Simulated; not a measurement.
Reaction (ligand exchange at a Ge–O bond): `CC#C[O][GeH3]` + `N[SiH2]S` → `N[SiH2][S][GeH3]` + `CC#CO`

Calculated with an electronic-structure code (gas phase, PBE0-D4/def2-TZVP geometries, no zero-point term in ΔE). CCSD(T)/CBS is the MP2 limit (def2-TZVPP, def2-QZVPP) plus CCSD(T) − MP2 in def2-TZVPP, frozen cores. DFT in def2-TZVPP. B3LYP here is the variant with VWN-RPA as its local correlation; programs differ in this. For Ge outer-core shells are correlated without core-valence functions, which leaves a few kJ/mol of doubt a bond. Scalar relativity is left out up to krypton. Each species was taken in one conformer, which may not be the lowest.

Task: Is it downhill or uphill in electronic energy at CCSD(T)/CBS, and by how much? (Estimate.)

Result: Computed: Downhill: ΔE = -0.18 eV.

Task: What do these levels give: PBE-D4, B3LYP-D4, B2PLYP, r2SCAN, PBE0, B3LYP, SCS-MP2/def2-TZVPP, CCSD/def2-TZVPP, MP2/def2-QZVPP, SCS-MP2/def2-QZVPP, HF/CBS(def2), MP2/CBS(def2)? (Estimate.)

Result: Computed: PBE-D4 -0.23, B3LYP-D4 -0.13, B2PLYP -0.09, r2SCAN -0.16, PBE0 -0.22, B3LYP -0.08, SCS-MP2/def2-TZVPP -0.09, CCSD/def2-TZVPP -0.12, MP2/def2-QZVPP -0.17, SCS-MP2/def2-QZVPP -0.11, HF/CBS(def2) -0.01, MP2/CBS(def2) -0.19 eV.

Largest T1 diagnostic among the species: 0.012.

In def2-TZVPP, CCSD(T) changes the Hartree–Fock value by −0.11 eV (the triples alone add −0.02 eV) and MP2 changes it by −0.12 eV. The D4 term adds −0.04 eV with B3LYP and −0.02 eV with PBE0; it sums over pairs of atoms, weighted by their polarisabilities, and B3LYP, whose exchange is more repulsive, gets the larger term.

Wall times of runs on species here (8 to 11 atoms): PBE-D4/def2-TZVPP single point (4 runs), 1.4 to 10 s each; B3LYP-D4/def2-TZVPP single point (4 runs), 1.8 to 15 s each; PBE0-D4/def2-TZVP relaxation (4 runs), 12 s to 3.9 min each; CCSD(T)/def2-TZVPP single point (4 runs), 24 s to 4.8 min each. They ran on 2 to 4 threads of Arm Neoverse V1 or Intel Xeon Platinum 8488C (where recorded). Some hosts were shared, so the times are rough. The program was a development build.
